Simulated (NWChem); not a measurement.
C2H4O2Si; SMILES C1=CO[SiH2]O1

```xyz
9

C      0.0000    -0.6681     1.2804
C      0.0000     0.6681     1.2804
O      0.0000     1.2623     0.0201
Si     0.0000     0.0000    -1.1036
O      0.0000    -1.2623     0.0201
H      0.0000    -1.3429     2.1247
H      0.0000     1.3429     2.1247
H     -1.2153     0.0000    -1.9546
H      1.2153     0.0000    -1.9546
```
Atoms are numbered in this order, from 1.

Program: NWChem. Geometry: optimised at B3LYP/6-31G* (spherical d). Level: PBE0/def2-SVP with SMD (1 M gas to 1 M solution), gas-phase geometry. Reactions with the solvent are ignored.

**Question.** What does the run give for solvent water? Quantities: solvation free energy (kcal/mol); cavity-dispersion-structure term (kcal/mol); dipole in solution (D).

**Answer.** 
```json
{
  "solvation free energy (kcal/mol)": "-1.5",
  "cavity-dispersion-structure term (kcal/mol)": "3.4",
  "dipole in solution (D)": "0.37"
}
```
